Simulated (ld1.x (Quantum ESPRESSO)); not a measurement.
## Pseudopotential generation for ytterbium: PAW, revPBE, scalar-relativistic.

ld1.x (Quantum ESPRESSO) 7.5 input, shortened:

```
&input
   title='Yb', zed=70., rel=1, dft='REVPBE', iswitch=3,
   config='[Xe] 4f14 5d0 6s1 6p1'
 /
 &inputp
   pseudotype=3, lpaw=.true., tm=.true., lloc=-1, rcloc=3.40,
   nlcc=.true., new_core_ps=.true., rcore=1.65,
   which_augfun='BESSEL', rmatch_augfun=1.35
 /
6
5S  1  0   2.00   0.00  1.80  2.35  0.0
6S  2  0   1.00   0.00  1.80  2.35  0.0
5P  2  1   6.00   0.00  1.90  2.25  0.0
6P  3  1   1.00   0.00  1.90  2.25  0.0
5D  3  2   0.00   0.00  3.15  3.55  0.0
5D  3  2   0.00  -0.15  3.15  3.55  0.0
 &test
   configts(1)='5s2 5p6 5d0 6s1 6p1'
 /
```

All-electron outer shells of the reference configuration (revPBE, scalar-relativistic, ld1.x):

```csv
shell,level (eV),outermost node (bohr),outermost maximum (bohr)
4d,-179.49,0.24,0.49
5s,-56.56,0.58,1.07
5p,-29.04,0.62,1.24
6s,-4.74,1.46,3.24
4f,-4.56,–,0.49
6p,-1.78,1.80,4.54
5d,-1.67,0.70,1.99
```

Results:

- Cutoffs needed: 18 Ry and 30 Ry (the cutoffs (Ry, on a coarse ladder) from which the occupation-weighted sum of valence levels, in a spherical-Bessel basis at the reference potential, stays within 10 and 1 mRy of its value at 400 Ry)
- Ghost test: no extra level below or beside the all-electron valence levels (s, p, d, f tested) (spherical-Bessel basis up to 400 Ry, 20 bohr box)
- Configuration tests: test run stopped at test 5 of 7 (negative rho), 4 before it not solved; not counted: 5s2 5p6 5d0 6s2 6p0 (solver errors, printed error -682 eV); 5s2 5p6 5d1 6s0 6p0 (solver errors, printed error -626 eV); 5s2 5p6 5d0 6s1 6p0 (solver errors, printed error -573 eV); 1 more
- Lowest eigenvalue of the overlap operator: 0.14 (s channel)

Generation and tests took about 2.8 s on one core of a shared server CPU.
